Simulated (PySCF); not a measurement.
## Substituent effects on chemical shifts

Parent skeleton `[CH2:1]=[C:2]([CH3:3])[CH:4]1[CH2:5][SiH2:6][CH2:7]1`; one hydrogen on atom 5 is replaced by X. Hydrogens on one atom are averaged.

[PySCF: σ from GIAO-PBE0/pcSseg-1; structure optimised with GFN2-xTB; one averaged value for each set of equivalent atoms; isolated molecule; one computed conformer; no relativistic terms]

Shifts are taken against calculated references (same method and geometry level): 13C (σ = 186.93 ppm), 29Si (σ = 349.16 ppm), 1H (σ = 31.72 ppm) vs TMS.

Parent (X = H): C1 115.0, C2 173.1, C3 29.0, C4 40.4, C5 20.9, Si6 -37.9, C7 20.9, H(C1) 5.38, H(C3) 1.97 ppm. Effects are Δδ = δ(X) − δ(H), positive for deshielding.

Question: Give Δδ (ppm) for X = CH2F, propynyl, CN, SSiH3, CH2CN, OCH3, CH2SiH3, vinyl, OSiH3.

Answer: 
| X | SMILES | C1 | C2 | C3 | C4 | C5 | Si6 | C7 | H(C1) | H(C3) |
| --- | --- | --- | --- | --- | --- | --- | --- | --- | --- | --- |
| CH2F | C=C(C)[C@@H]1C[SiH2][C@@H]1CF | +4.2 | -18.2 | -3.0 | -0.7 | +17.2 | -4.5 | -8.5 | -0.17 | -0.10 |
| propynyl | C=C(C)[C@@H]1C[SiH2][C@H]1C#CC | -0.6 | -2.9 | +0.7 | +10.1 | +9.3 | +0.3 | -4.2 | -0.12 | +0.11 |
| CN | C=C(C)[C@@H]1C[SiH2][C@H]1C#N | +4.1 | -17.5 | -9.5 | +10.1 | -4.0 | +6.1 | -9.3 | -0.17 | +0.02 |
| SSiH3 | C=C(C)[C@@H]1C[SiH2][C@H]1S[SiH3] | +1.2 | -4.2 | +0.4 | +15.3 | +18.8 | +0.0 | -0.3 | -0.06 | +0.11 |
| CH2CN | C=C(C)[C@@H]1C[SiH2][C@H]1CC#N | +1.7 | -16.7 | -9.0 | +10.7 | +12.1 | +1.4 | -10.7 | -0.38 | +0.04 |
| OCH3 | C=C(C)[C@@H]1C[SiH2][C@@H]1OC | +3.0 | -14.4 | -6.2 | +12.5 | +56.6 | +10.3 | -11.2 | -0.30 | +0.39 |
| CH2SiH3 | C=C(C)[C@@H]1C[SiH2][C@@H]1C[SiH3] | +8.8 | -17.4 | -6.3 | +8.3 | +12.9 | +10.1 | -11.0 | -0.15 | +0.15 |
| vinyl | C=C[C@@H]1[SiH2]C[C@H]1C(=C)C | +0.5 | -2.1 | +0.5 | +7.1 | +28.2 | +1.7 | -4.0 | -0.04 | +0.01 |
| OSiH3 | C=C(C)[C@@H]1C[SiH2][C@H]1O[SiH3] | +1.7 | -3.3 | -0.7 | +13.4 | +61.4 | +0.3 | -5.7 | -0.15 | +0.17 |

Question: Which position responds most, and to which substituents?

Answer: C5: from -4.0 ppm with CN to +61.4 ppm with OSiH3.

Run times: 10 timed runs behind this (PBE0/pcSseg-1 NMR shielding; inputs of 19 to 25 atoms) took 53 s to 3.7 min of wall time each (median 2.6 min), on one thread of Intel Xeon at 2.5 GHz or Intel Xeon at 2.7 GHz. The hosts were shared with other jobs.
